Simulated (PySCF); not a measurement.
# Assigning NMR signals

Bonds (- single, = double, # triple, : aromatic): O1=C2 1.192 Å, C2-O3 1.328 Å, O3-C4 1.428 Å, C4-C5 1.501 Å, C5-F6 1.345 Å, C5=C7 1.328 Å, C7-F8 1.319 Å, C7-F9 1.321 Å. C2 carries H10; C4 carries H11, H12.

One averaged value for each set of equivalent atoms, in vacuum, no relativistic terms, one computed conformer. GFN2-xTB geometry; shieldings: GIAO PBE0/pcSseg-1; PySCF.

Shifts are taken against calculated references (same method and geometry level): ¹³C, ¹H against TMS.

**Question.** Assign these signals to the numbered atoms. ¹³C{¹H} NMR (computed): δ 168.2, 165.3, 134.1, 62.5.

**Answer.** 
168.2 → C7, fully substituted alkene carbon
165.3 → C2, ester carbonyl carbon: it is a carbonyl in resonance with an O or N lone pair, the region of acids, esters and amides
134.1 → C5, fully substituted alkene carbon: as expected for a trigonal carbon in a double bond
62.5 → C4, allylic sp3 CH2 bonded to O: pulled downfield by the heteroatom

**Question.** Assign these signals to the numbered atoms. ¹H NMR (300 MHz, computed): δ 8.08 (s, 1H), 5.02 (m, 2H).

**Answer.** 
8.08 → H10, hydrogen on an ester carbonyl carbon
5.02 → H11/H12, hydrogen on an allylic sp3 CH2 bonded to O: its carbon carries O, hence the downfield position

Splittings by ¹⁹F in the carbon and heteronuclear signals aren't shown, as no couplings were computed. Shifts are as computed. Against solution values, carbons near 30 ppm lie about +3 ppm off and those near 130 ppm about +5 ppm. Of 1211 compounds with measured shifts, 218 miss one by over three times the rms of a fit or turn the order of signals round; such compounds aren't used in these exercises. Multiplicities follow the n + 1 count of equivalent neighbours, as no J values were calculated; m marks all less simple cases, F and P coupling included.

Cost: the PBE0/pcSseg-1 NMR shielding run behind this (12 atoms in its input) took 37 s (wall time) on one thread (processor not recorded).
